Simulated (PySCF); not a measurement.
PySCF input for Al(F)(Cl)(Et) (C2H5AlClF), SMILES C[CH2][Al]([F])[Cl], CAM-B3LYP/def2-TZVP. Geometry: B3LYP-D3(BJ)/def2-SVP. The structure was generated by enumeration; whether it is a known compound was not checked. One conformer was computed; it need not be the lowest.

```python
import numpy as np
from pyscf import gto, scf, dft, lo
from pyscf.data import radii
from pyscf.prop.polarizability import rks as pol

mol = gto.M(
    atom='''
    Al    0.21105256    0.13468641    0.00000000
    F     1.86660791   -0.04185104    0.00000000
    Cl   -0.50543951    2.11036259    0.00000000
    C    -0.96415071   -1.41291788   -0.00000000
    C    -0.27232921   -2.78484823   -0.00000000
    H    -1.63423582   -1.30943329    0.87390793
    H    -1.63423582   -1.30943329   -0.87390793
    H     0.37070007   -2.91788359   -0.88467570
    H     0.37070007   -2.91788359    0.88467570
    H    -1.00473175   -3.60919761   -0.00000000
    ''',
    basis='def2-TZVP',
    charge=0,
    spin=0,
    symmetry=True,
    max_memory=1600,
    verbose=4,
)
mf = dft.RKS(mol, xc='cam-b3lyp').density_fit(auxbasis='def2-universal-jkfit')
mf.grids.level = 3
mf.conv_tol = 1e-10
mf.max_cycle = 100
mf.kernel()
mf.analyze()

dm = mf.make_rdm1()
dma, dmb = (dm[0], dm[1]) if dm.ndim == 3 else (dm / 2, dm / 2)
S, Zs, sl = mol.intor('int1e_ovlp'), mol.atom_charges(), mol.aoslice_by_atom()[:, 2:]
def atom_sum(d, blocks=sl):
    return np.array([d[p0:p1].sum() for p0, p1 in blocks])
pop = {'Mulliken': (atom_sum(np.diag(dma @ S)), atom_sum(np.diag(dmb @ S)))}
for name, c in (('lowdin', lo.orth_ao(mol, 'lowdin', pre_orth_ao=None)), ('meta_lowdin', lo.orth_ao(mol, 'meta_lowdin'))):
    c = S @ c
    pop[name] = (atom_sum(np.diag(c.T @ dma @ c)), atom_sum(np.diag(c.T @ dmb @ c)))
orbo = mf.mo_coeff[:, mf.mo_occ > 0]
c = S @ lo.vec_lowdin(lo.iao.iao(mol, orbo), S)
ref = lo.iao.reference_mol(mol).aoslice_by_atom()[:, 2:]
pop['IAO'] = (atom_sum(np.diag(c.T @ dma @ c), ref), atom_sum(np.diag(c.T @ dmb @ c), ref))
for name, (a, b) in pop.items():
    print(name, 'charges', (Zs - a - b).round(4), 'spin', (a - b).round(4))
PS, RS = (dma + dmb) @ S, (dma - dmb) @ S
mayer = np.array([[(PS[a:b, c:d] * PS[c:d, a:b].T + RS[a:b, c:d] * RS[c:d, a:b].T).sum() for c, d in sl] for a, b in sl])
c = S @ lo.orth_ao(mol, 'lowdin', pre_orth_ao=None)
wa, wb = c.T @ dma @ c, c.T @ dmb @ c
wiberg = np.array([[2 * (wa[a:b, e:f]**2 + wb[a:b, e:f]**2).sum() for e, f in sl] for a, b in sl])
for i in range(mol.natm):
    for j in range(i):
        if max(mayer[i, j], wiberg[i, j]) > 0.1:
            print(f'bond order {mol.atom_symbol(j)}{j + 1}-{mol.atom_symbol(i)}{i + 1}: Mayer {mayer[i, j]:.3f}, Wiberg (Lowdin) {wiberg[i, j]:.3f}')
# multipoles about the centre of nuclear charge
Zn = np.array([gto.charge(mol.atom_pure_symbol(i)) for i in range(mol.natm)])
O = Zn @ mol.atom_coords() / Zn.sum()
R = mol.atom_coords() - O
with mol.with_common_orig(O):
    r, rr = mol.intor('int1e_r'), mol.intor('int1e_rr').reshape(3, 3, mol.nao, mol.nao)
dip = (Zs @ R - np.einsum('xij,ij->x', r, dma + dmb)) * 2.541746473
q2 = np.einsum('a,ax,ay->xy', Zs, R, R) - np.einsum('xyij,ij->xy', rr, dma + dmb)
quad = (1.5 * q2 - 0.5 * np.trace(q2) * np.eye(3)) * 1.3450342
print('dipole / D', dip.round(4), 'traceless quadrupole (Buckingham) / D A', quad.round(4))
# charges fitted to the electrostatic potential on shells of 1.4 to 2.0 van der Waals radii
rv = radii.VDW[Zn]
leb = dft.LebedevGrid.MakeAngularGrid(50)[:, :3]
pts = np.vstack([p for s in (1.4, 1.6, 1.8, 2.0) for i in range(mol.natm) for p in [mol.atom_coord(i) + s * rv[i] * leb]
                 for p in [p[(np.linalg.norm(p[:, None] - mol.atom_coords(), axis=2) >= s * rv - 1e-6).all(1)]]])
A = 1 / np.linalg.norm(pts[:, None] - mol.atom_coords(), axis=2)
V = A @ Zs - np.hstack([np.einsum('gij,ij->g', mol.intor('int1e_grids', grids=p), dma + dmb) for p in np.array_split(pts, 40)])
n = mol.natm
esp = np.linalg.solve(np.block([[A.T @ A, np.ones((n, 1))], [np.ones((1, n)), np.zeros((1, 1))]]), np.r_[A.T @ V, mol.charge])[:n]
print('ESP charges', esp.round(4))
p = pol.Polarizability(mf)
p.max_cycle_cphf = 60
try:
    alpha = p.polarizability()
except RuntimeError as err:
    print('polarisability failed:', err)
```

It prints:

```
PySCF version 2.14.0

[INPUT] verbose = 4
[INPUT] num. atoms = 10
[INPUT] num. electrons = 56
[INPUT] charge = 0
[INPUT] spin (= nelec alpha-beta = 2S) = 0
[INPUT] symmetry True subgroup None
[INPUT] Mole.unit = angstrom
[INPUT] Symbol           X                Y                Z      unit          X                Y                Z       unit  Magmom
[INPUT]  1 Al     0.211052560000   0.134686410000   0.000000000000 AA    0.398831536288   0.254520427601   0.000000000000 Bohr   0.0
[INPUT]  2 F      1.866607910000  -0.041851040000   0.000000000000 AA    3.527377731847  -0.079087003628   0.000000000000 Bohr   0.0
[INPUT]  3 Cl    -0.505439510000   2.110362590000   0.000000000000 AA   -0.955142246434   3.988007318628   0.000000000000 Bohr   0.0
[INPUT]  4 C     -0.964150710000  -1.412917880000   0.000000000000 AA   -1.821980784705  -2.670027829701   0.000000000000 Bohr   0.0
[INPUT]  5 C     -0.272329210000  -2.784848230000   0.000000000000 AA   -0.514627622619  -5.262600453180   0.000000000000 Bohr   0.0
[INPUT]  6 H     -1.634235820000  -1.309433290000   0.873907930000 AA   -3.088258122754  -2.474470296488   1.651446645786 Bohr   0.0
[INPUT]  7 H     -1.634235820000  -1.309433290000  -0.873907930000 AA   -3.088258122754  -2.474470296488  -1.651446645786 Bohr   0.0
[INPUT]  8 H      0.370700070000  -2.917883590000  -0.884675700000 AA    0.700521606657  -5.514000848463  -1.671794782058 Bohr   0.0
[INPUT]  9 H      0.370700070000  -2.917883590000   0.884675700000 AA    0.700521606657  -5.514000848463   1.671794782058 Bohr   0.0
[INPUT] 10 H     -1.004731750000  -3.609197610000   0.000000000000 AA   -1.898667836155  -6.820395012335   0.000000000000 Bohr   0.0

nuclear repulsion = 261.024189601153
point group symmetry = Cs
symmetry origin: [ 1.01235325e-09 -1.01235336e-09  0.00000000e+00]
symmetry axis x: [ 1.00000000e+00 -1.82830511e-09  3.99780753e-19]
symmetry axis y: [-1.82830511e-09 -1.00000000e+00 -4.41900485e-19]
symmetry axis z: [ 1.03817679e-18 -4.41900433e-19  1.00000000e+00]
num. orbitals of irrep A' = 130
num. orbitals of irrep A" = 67
number of shells = 79
number of NR pGTOs = 304
number of NR cGTOs = 197
basis = def2-TZVP
ecp = {}


[settings echo left out]
init E= -881.975881356209
HOMO (A') = -0.332821697030326  LUMO (A') = -0.0597450706450005  gap/eV = 7.43079
cycle= 1 E= -881.808179426772  delta_E= 0.168  |g|= 0.696  |ddm|= 2.35
HOMO (A') = -0.316220118490017  LUMO (A") = 0.00763174904873942  gap/eV = 8.81246
cycle= 2 E= -881.754250325656  delta_E= 0.0539  |g|= 0.998  |ddm|= 0.844
HOMO (A') = -0.355692424039603  LUMO (A') = 0.00919667429217697  gap/eV = 9.92914
cycle= 3 E= -881.899415570714  delta_E= -0.145  |g|= 0.0745  |ddm|= 0.438
HOMO (A') = -0.362903801010952  LUMO (A') = 0.0098722688378956  gap/eV = 10.14375
cycle= 4 E= -881.900533685176  delta_E= -0.00112  |g|= 0.0341  |ddm|= 0.0813
HOMO (A') = -0.359933712678469  LUMO (A') = 0.0103251211573578  gap/eV = 10.07526
cycle= 5 E= -881.900760958968  delta_E= -0.000227  |g|= 0.00393  |ddm|= 0.0245
HOMO (A') = -0.360461208335956  LUMO (A') = 0.0101910826263421  gap/eV = 10.08596
cycle= 6 E= -881.900765903019  delta_E= -4.94e-06  |g|= 0.00262  |ddm|= 0.00706
HOMO (A') = -0.360178944498636  LUMO (A') = 0.010254676730824  gap/eV = 10.08001
cycle= 7 E= -881.900767553995  delta_E= -1.65e-06  |g|= 0.00038  |ddm|= 0.00241
HOMO (A') = -0.360238561102019  LUMO (A') = 0.0102185448814609  gap/eV = 10.08065
cycle= 8 E= -881.900767621895  delta_E= -6.79e-08  |g|= 0.000123  |ddm|= 0.000794
HOMO (A') = -0.360224037174831  LUMO (A') = 0.0102301432706966  gap/eV = 10.08057
cycle= 9 E= -881.90076762708  delta_E= -5.19e-09  |g|= 3.5e-05  |ddm|= 0.000176
HOMO (A') = -0.360225806780823  LUMO (A') = 0.010228229567808  gap/eV = 10.08057
cycle= 10 E= -881.900767627591  delta_E= -5.11e-10  |g|= 1.15e-05  |ddm|= 6.35e-05
HOMO (A') = -0.360225980507222  LUMO (A') = 0.0102277388607988  gap/eV = 10.08056
cycle= 11 E= -881.900767627626  delta_E= -3.55e-11  |g|= 5.68e-06  |ddm|= 1.17e-05
HOMO (A') = -0.360225356645667  LUMO (A') = 0.0102280934420307  gap/eV = 10.08055
Extra cycle  E= -881.900767627628  delta_E= -1.36e-12  |g|= 6.06e-06  |ddm|= 7.99e-06
converged SCF energy = -881.900767627628
**** SCF Summaries ****
Total Energy =                        -881.900767627627602
Nuclear Repulsion Energy =             261.024189601152727
One-electron Energy =                -1738.302009593746789
Two-electron Energy =                  595.377052364966289
Two-electron Coulomb Energy =          665.553386551114158
DFT Exchange-Correlation Energy =      -70.176334186147884
HOMO-LUMO gap [eV] =                    10.080551832777148
Wave-function symmetry = A'
occupancy for each irrep:     A'   A"
                              22    6
**** MO energy ****
MO #1 (A' #1), energy= -101.581839497309 occ= 2
MO #2 (A' #2), energy= -56.1319605451686 occ= 2
MO #3 (A' #3), energy= -24.7218593330453 occ= 2
MO #4 (A' #4), energy= -10.2512668685786 occ= 2
[...]
pop of  0 Al 3dxy         0.01152
pop of  0 Al 3dyz         0.00605
pop of  0 Al 3dz^2        0.00196
pop of  0 Al 3dxz         0.01034
pop of  0 Al 3dx2-y2      0.00556
pop of  0 Al 4dxy         0.00234
pop of  0 Al 4dyz         0.00050
pop of  0 Al 4dz^2        0.00050
pop of  0 Al 4dxz         0.00057
pop of  0 Al 4dx2-y2      0.00410
pop of  0 Al 4f-3         0.00168
pop of  0 Al 4f-2         0.00013
pop of  0 Al 4f-1         0.00054
pop of  0 Al 4f+0         0.00088
pop of  0 Al 4f+1         0.00029
pop of  0 Al 4f+2         0.00063
pop of  0 Al 4f+3         0.00116
pop of  1 F 1s            1.99996
pop of  1 F 2s            1.83213
pop of  1 F 3s            0.00143
pop of  1 F 4s            0.00026
pop of  1 F 5s            0.00004
pop of  1 F 2px           1.86282
pop of  1 F 2py           1.92435
pop of  1 F 2pz           1.90006
pop of  1 F 3px           0.00117
pop of  1 F 3py           0.00218
pop of  1 F 3pz           0.00169
pop of  1 F 4px           0.00085
pop of  1 F 4py           0.00014
pop of  1 F 4pz           0.00009
pop of  1 F 3dxy          0.00142
pop of  1 F 3dyz          0.00002
pop of  1 F 3dz^2         0.00087
pop of  1 F 3dxz          0.00155
pop of  1 F 3dx2-y2       0.00276
pop of  1 F 4dxy          0.00022
pop of  1 F 4dyz          0.00000
pop of  1 F 4dz^2         0.00016
pop of  1 F 4dxz          0.00025
pop of  1 F 4dx2-y2       0.00054
pop of  1 F 4f-3          0.00004
pop of  1 F 4f-2          0.00000
pop of  1 F 4f-1          0.00000
pop of  1 F 4f+0          0.00001
pop of  1 F 4f+1          0.00003
pop of  1 F 4f+2          0.00002
pop of  1 F 4f+3          0.00006
pop of  2 Cl 1s           1.99999
pop of  2 Cl 2s           1.99969
pop of  2 Cl 3s           1.82137
pop of  2 Cl 4s           0.00082
pop of  2 Cl 5s           0.00019
pop of  2 Cl 2px          1.99991
pop of  2 Cl 2py          1.99990
pop of  2 Cl 2pz          1.99991
pop of  2 Cl 3px          1.88801
pop of  2 Cl 3py          1.71387
pop of  2 Cl 3pz          1.88456
pop of  2 Cl 4px          0.00081
pop of  2 Cl 4py          0.00107
pop of  2 Cl 4pz          0.00032
pop of  2 Cl 5px          0.00015
pop of  2 Cl 5py          0.00047
pop of  2 Cl 5pz          0.00008
pop of  2 Cl 6px          0.00010
pop of  2 Cl 6py          0.00006
pop of  2 Cl 6pz          0.00007
pop of  2 Cl 3dxy         0.00521
pop of  2 Cl 3dyz         0.00348
pop of  2 Cl 3dz^2        0.00241
pop of  2 Cl 3dxz         0.00039
pop of  2 Cl 3dx2-y2      0.00612
pop of  2 Cl 4dxy         0.00037
pop of  2 Cl 4dyz         0.00032
pop of  2 Cl 4dz^2        0.00015
pop of  2 Cl 4dxz         0.00003
pop of  2 Cl 4dx2-y2      0.00051
pop of  2 Cl 4f-3         0.00031
pop of  2 Cl 4f-2         0.00007
pop of  2 Cl 4f-1         0.00023
pop of  2 Cl 4f+0         0.00009
pop of  2 Cl 4f+1         0.00004
pop of  2 Cl 4f+2         0.00012
pop of  2 Cl 4f+3         0.00049
pop of  3 C 1s            1.99989
pop of  3 C 2s            1.05269
pop of  3 C 3s            0.00121
pop of  3 C 4s            0.00226
pop of  3 C 5s            0.00024
pop of  3 C 2px           1.17899
pop of  3 C 2py           1.13338
pop of  3 C 2pz           1.11343
pop of  3 C 3px           0.00195
pop of  3 C 3py           0.00168
pop of  3 C 3pz           0.00107
pop of  3 C 4px           0.00032
pop of  3 C 4py           0.00084
pop of  3 C 4pz           0.00013
pop of  3 C 3dxy          0.00162
pop of  3 C 3dyz          0.00051
pop of  3 C 3dz^2         0.00077
pop of  3 C 3dxz          0.00090
pop of  3 C 3dx2-y2       0.00041
pop of  3 C 4dxy          0.00024
pop of  3 C 4dyz          0.00019
pop of  3 C 4dz^2         0.00010
pop of  3 C 4dxz          0.00052
pop of  3 C 4dx2-y2       0.00043
pop of  3 C 4f-3          0.00007
pop of  3 C 4f-2          0.00001
pop of  3 C 4f-1          0.00005
pop of  3 C 4f+0          0.00002
pop of  3 C 4f+1          0.00105
pop of  3 C 4f+2          0.00007
pop of  3 C 4f+3          0.00054
pop of  4 C 1s            1.99988
pop of  4 C 2s            1.01716
pop of  4 C 3s            0.00177
pop of  4 C 4s            0.00056
pop of  4 C 5s            0.00001
pop of  4 C 2px           1.10787
pop of  4 C 2py           1.03913
pop of  4 C 2pz           1.12866
pop of  4 C 3px           0.00203
pop of  4 C 3py           0.00213
pop of  4 C 3pz           0.00184
pop of  4 C 4px           0.00032
pop of  4 C 4py           0.00050
pop of  4 C 4pz           0.00017
pop of  4 C 3dxy          0.00122
pop of  4 C 3dyz          0.00004
pop of  4 C 3dz^2         0.00104
pop of  4 C 3dxz          0.00144
pop of  4 C 3dx2-y2       0.00069
pop of  4 C 4dxy          0.00029
pop of  4 C 4dyz          0.00011
pop of  4 C 4dz^2         0.00015
pop of  4 C 4dxz          0.00026
pop of  4 C 4dx2-y2       0.00008
pop of  4 C 4f-3          0.00015
pop of  4 C 4f-2          0.00001
pop of  4 C 4f-1          0.00004
pop of  4 C 4f+0          0.00001
pop of  4 C 4f+1          0.00118
pop of  4 C 4f+2          0.00005
pop of  4 C 4f+3          0.00050
pop of  5 H 1s            0.86904
pop of  5 H 2s            0.00323
pop of  5 H 3s            0.00206
pop of  5 H 2px           0.00037
pop of  5 H 2py           0.00011
pop of  5 H 2pz           0.00041
pop of  6 H 1s            0.86904
pop of  6 H 2s            0.00323
pop of  6 H 3s            0.00206
pop of  6 H 2px           0.00037
pop of  6 H 2py           0.00011
pop of  6 H 2pz           0.00041
pop of  7 H 1s            0.88541
pop of  7 H 2s            0.00322
pop of  7 H 3s            0.00216
pop of  7 H 2px           0.00029
pop of  7 H 2py           0.00006
pop of  7 H 2pz           0.00046
pop of  8 H 1s            0.88541
pop of  8 H 2s            0.00322
pop of  8 H 3s            0.00216
pop of  8 H 2px           0.00029
pop of  8 H 2py           0.00006
pop of  8 H 2pz           0.00046
pop of  9 H 1s            0.88382
pop of  9 H 2s            0.00339
pop of  9 H 3s            0.00219
pop of  9 H 2px           0.00033
pop of  9 H 2py           0.00043
pop of  9 H 2pz           0.00002
 [note: PySCF takes these on meta-Lowdin orbitals]
 ** Mulliken atomic charges  **
charge of    0Al =      1.09559
charge of    1F =     -0.53515
charge of    2Cl =     -0.33168
charge of    3C =     -0.49558
charge of    4C =     -0.30933
charge of    5H =      0.12477
charge of    6H =      0.12477
charge of    7H =      0.10839
charge of    8H =      0.10839
charge of    9H =      0.10980
Dipole moment(X, Y, Z, Debye): -1.48618, -1.77549,  0.00000
Mulliken charges [ 0.6965 -0.3386 -0.2439 -0.3943 -0.3536  0.1324  0.1324  0.1222  0.1222
  0.1248] spin [0. 0. 0. 0. 0. 0. 0. 0. 0. 0.]
lowdin charges [-0.2018 -0.0263  0.2937 -0.424  -0.3224  0.1578  0.1578  0.1241  0.1241
  0.1171] spin [0. 0. 0. 0. 0. 0. 0. 0. 0. 0.]
meta_lowdin charges [ 1.0956 -0.5351 -0.3317 -0.4956 -0.3093  0.1248  0.1248  0.1084  0.1084
  0.1098] spin [0. 0. 0. 0. 0. 0. 0. 0. 0. 0.]
IAO charges [ 1.2401 -0.57   -0.3608 -0.6343 -0.3906  0.1526  0.1526  0.1361  0.1361
  0.1383] spin [0. 0. 0. 0. 0. 0. 0. 0. 0. 0.]
bond order Al1-F2: Mayer 1.091, Wiberg (Lowdin) 1.692
bond order Al1-Cl3: Mayer 1.213, Wiberg (Lowdin) 1.996
bond order Al1-C4: Mayer 1.023, Wiberg (Lowdin) 1.106
bond order Al1-C5: Mayer 0.016, Wiberg (Lowdin) 0.184
bond order C4-C5: Mayer 0.944, Wiberg (Lowdin) 1.309
bond order Al1-H6: Mayer 0.025, Wiberg (Lowdin) 0.116
bond order C4-H6: Mayer 0.939, Wiberg (Lowdin) 0.827
bond order Al1-H7: Mayer 0.025, Wiberg (Lowdin) 0.116
bond order C4-H7: Mayer 0.939, Wiberg (Lowdin) 0.827
bond order C5-H8: Mayer 0.976, Wiberg (Lowdin) 0.906
bond order C5-H9: Mayer 0.976, Wiberg (Lowdin) 0.906
bond order C5-H10: Mayer 0.975, Wiberg (Lowdin) 0.910
dipole / D [-1.4862 -1.7755 -0.    ] traceless quadrupole (Buckingham) / D A [[-5.2993  1.9073  0.    ]
 [ 1.9073 -2.3864 -0.    ]
 [ 0.     -0.      7.6857]]
ESP charges [ 0.8306 -0.4126 -0.314  -0.1045  0.0447 -0.0124 -0.0124 -0.0106 -0.0106
  0.0019]
Isotropic polarizability 57.8720297128
Polarizability anisotropy 22.8387012483
```

The run converged.
